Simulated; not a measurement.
A geometry optimisation was started from the structure below. C3H8B (intended: SMILES [CH2]B(C)C), torsions set: C3-B2-C4-H10 = 120 deg, C4-B2-C3-H7 = 180 deg.

```xyz
12

C     -0.2728     1.5865     0.4629
B     -0.0284     0.1661     0.0414
C      1.4372    -0.4529     0.0560
C     -1.2328    -0.7630    -0.4180
H     -1.1066     2.1737     0.1145
H      0.3640     2.1247     1.1531
H      2.1616     0.2892     0.3894
H      1.7523    -0.8275    -0.9142
H      1.5092    -1.2804     0.7605
H     -1.9931    -0.8914     0.3489
H     -1.7157    -0.3677    -1.3108
H     -0.8748    -1.7572    -0.6836
```
Charge 0, spin multiplicity 2.

Method: PBE/def2-TZVP, unrestricted.

After 40 energy evaluations the energy has fallen by 2.43 kcal/mol and the intended bonds are there. The end point (C2): minimum. The set torsions now read 158, 158°.

Final geometry:
```xyz
12

C     -0.3119     1.5308     0.6472
B     -0.0270     0.1322     0.0560
C      1.4523    -0.4116     0.0014
C     -1.2163    -0.7471    -0.4913
H     -1.3187     1.9578     0.7189
H      0.4736     2.1897     1.0344
H      2.2300     0.3660     0.0309
H      1.6423    -1.0779    -0.8547
H      1.6100    -1.0410     0.8998
H     -2.2052    -0.4889    -0.0840
H     -1.2789    -0.5805    -1.5851
H     -1.0503    -1.8294    -0.3734
```

At the end point <S²> = 0.75. Bonds are judged by distance (1.2 times the sum of covalent radii, 1.32 for bridging hydrogen, 1.5 where pieces are held stiffly; atoms across a flat four-ring of two O, N, S or halogen bridges, and doubly bridged s-block atoms, are not joined).
